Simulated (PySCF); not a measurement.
Md⁸⁷⁺: ionisation energy

Md⁸⁷⁺ [Ne] 3s2 3p2 [3p1/2^2, M_J = 0] → Md⁸⁸⁺ [Ne] 3s2 3p1 [3p1/2^1, M_J = 1/2], as a difference of total energies. All numbers are calculated (PySCF 2.14, the two-component X2C-1e Hamiltonian, in an uncontracted even-tempered set (17 s from 39 bohr⁻², ratio 2.4; 15 p from 51 bohr⁻², ratio 2.4; 4 d from 170 bohr⁻², ratio 2.6; 4 f from 250 bohr⁻², ratio 2.6)). Correlated levels: 1s2 frozen; the 50 highest virtual spinors dropped. "Screened" scales the spin-orbit matrix elements by Boettger's factors to mimic the two-electron term; Breit and QED terms are absent.

```csv
method,ionisation energy (eV)
GHF (spin-free),13334.8
GMP2 (spin-free),13335.8
GHF (screened spin-orbit),14585.4
GMP2 (screened spin-orbit),14587.2
```

Breit and QED terms and the two-electron picture change are absent.

The spin-free rows relax to the high-spin LS determinant and lack the spin-orbit shift.

The labels give the starting determinants; with spin-orbit coupling the two ends relaxed to ⟨J²⟩ = 0.00, ⟨L²⟩ = 1.40, ⟨S²⟩ = 1.40 and ⟨J²⟩ = 0.75, ⟨L²⟩ = 2.11, ⟨S²⟩ = 0.86.

For comparison: 14560 ± 250 eV (theoretical estimate listed by NIST; NIST Atomic Spectra Database, ionization energies).
